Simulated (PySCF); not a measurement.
A GIAO shielding run with PySCF 2.14.0 with density-fitted response routines (density fitting, non-relativistic, gas phase) on `C#CC(=C)C(F)=C(F)F`, C$_{6}$H$_{3}$F$_{3}$:

```
$ OMP_NUM_THREADS=1 python probes_run.py task.json out

{"job": {"kind": "nmr", "xc": "PBE0", "basis": "pcSseg-1"}, "charge": 0, "multiplicity": 1}
C     -2.016787     1.359021     0.471102
C     -1.206019     0.508173     0.231217
C     -0.294716    -0.541837    -0.053595
C     -0.713758    -1.804793    -0.205556
C      1.117517    -0.191274    -0.173596
F      1.957596    -1.211527    -0.444630
C      1.669106     1.018581    -0.045419
F      1.011754     2.136535     0.219369
F      2.966147     1.263337    -0.169233
H     -2.708690     2.118839     0.681591
H     -1.755894    -2.053202    -0.115254
H     -0.025058    -2.602538    -0.422022
```

Hardware: 1 thread of an Intel Xeon Platinum 8259CL, shared host. The job also computes population analyses, field gradients.

**Question.** How large is the calculation?

**Answer.** 66 electrons, 168 basis functions and 867 auxiliary functions.

**Question.** How long does it take, and how much memory does it need?

**Answer.** 29 s of wall time, with 14 SCF cycles and 5 response iterations; peak memory 0.84 GiB. Times on a shared host scatter by some tens of per cent.
